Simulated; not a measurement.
Md2+, configuration [Rn] 5f13. Calculated with a radial shooting solver on a logarithmic mesh with Libxc functionals: scalar-relativistic Kohn-Sham, exchange-only r2SCAN, spin-unpolarised, spherical densities, finite nucleus; meta-GGA in the generalised Kohn-Sham scheme; Fermi nuclear charge, rms radius 5.89 fm (estimated from 0.836 A^(1/3) + 0.57 fm).

Unscreened Slater integrals over Kohn-Sham orbitals (hartree). Empty in this configuration: 7s.

integral,value
"F0(5f,5f)",0.85266
"F2(5f,5f)",0.41712
"F4(5f,5f)",0.27099
"F6(5f,5f)",0.19859
"F0(5f,6p)",0.65455
"F2(5f,6p)",0.27890
"G2(5f,6p)",0.17772
"G4(5f,6p)",0.13082
"F0(5f,6s)",0.77110
"G3(5f,6s)",0.23230
"F0(5f,5d)",0.99636
"F2(5f,5d)",0.47502
"F4(5f,5d)",0.30778
"G1(5f,5d)",0.57094
"G3(5f,5d)",0.35326
"G5(5f,5d)",0.25240
"F0(5f,7s)",0.34749
"G3(5f,7s)",0.019480
"F0(6p,6p)",0.57332
"F2(6p,6p)",0.31249
"F0(6p,6s)",0.63339
"G1(6p,6s)",0.38316
"F0(6p,5d)",0.70564
"F2(6p,5d)",0.22410
"G1(6p,5d)",0.061582
"G3(6p,5d)",0.059156
"F0(6p,7s)",0.33469
"G1(6p,7s)",0.036566
"F0(6s,6s)",0.72731
"F0(6s,5d)",0.86011
"G2(6s,5d)",0.14421
"F0(6s,7s)",0.34343
"G0(6s,7s)",0.013684
"F0(5d,5d)",1.2305
"F2(5d,5d)",0.65021
"F4(5d,5d)",0.44389
"F0(5d,7s)",0.35641
"G2(5d,7s)",0.011585
"F0(7s,7s)",0.27427

Derived for the open shells (J is the average intra-shell exchange parameter used in DFT+U). 5f: F4/F2 = 0.650, F6/F2 = 0.476, J = (286 F2 + 195 F4 + 250 F6)/6435 = 0.03447 hartree.

Run time: the run behind this took 0.17 s on one thread (processor not recorded).
